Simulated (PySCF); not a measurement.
C5H4F2O, SMILES FC1(CC(O1)=C=C)F. Heavy atoms are numbered as in [CH2:1]=[C:2]=[C:3]1[CH2:4][C:5]([F:6])([F:7])[O:8]1. Hydrogens are named by the atom that carries them.

Geometry: B3LYP-D3(BJ)/def2-SVP. This is a generated structure with no PubChem entry under its InChIKey; it may be hypothetical.

Computed with PBE/def2-TZVP (PySCF).

ESP charges are fitted to the potential on shells at 1.4 to 2.0 van der Waals radii. Atomic charges (e), one atom of each kind:

```csv
atom,Löwdin,meta-Löwdin,ESP fit,IAO
C1 (CH2),-0.17,-0.25,-0.42,-0.31
C2,-0.09,-0.06,0.00,-0.05
C3,[?],0.15,0.21,0.15
C4 (CH2),-0.16,-0.28,-0.58,-0.34
C5,[?],0.68,0.63,0.71
F6,[?],-0.26,-0.19,-0.27
O8,0.30,-0.32,-0.29,-0.34
H on C1,0.14,0.14,0.20,0.17
H on C4,[?],0.15,0.22,0.18
```

Question: Some entries are withheld; supply them. (An estimate is asked for; the answer gives what the named calculation found.)

Answer: 
- C3, Löwdin: -0.24
- C5, Löwdin: -0.65
- F6, Löwdin: 0.21
- H on C4, Löwdin: 0.15

Computed Mayer and Wiberg (Löwdin basis) orders of the bonds:
| bond | Mayer | Wiberg |
|---|---|---|
| C1–C2 | 1.92 | 2.17 |
| C2–C3 | 1.77 | 1.96 |
| C3–C4 | 1.07 | 1.13 |
| C4–C5 | 1.03 | 1.11 |
| C5–F6 | 1.21 | 1.78 |
| C5–F7 | 1.21 | 1.78 |
| C3–O8 | 1.08 | 1.38 |
| C5–O8 | 1.14 | 1.46 |
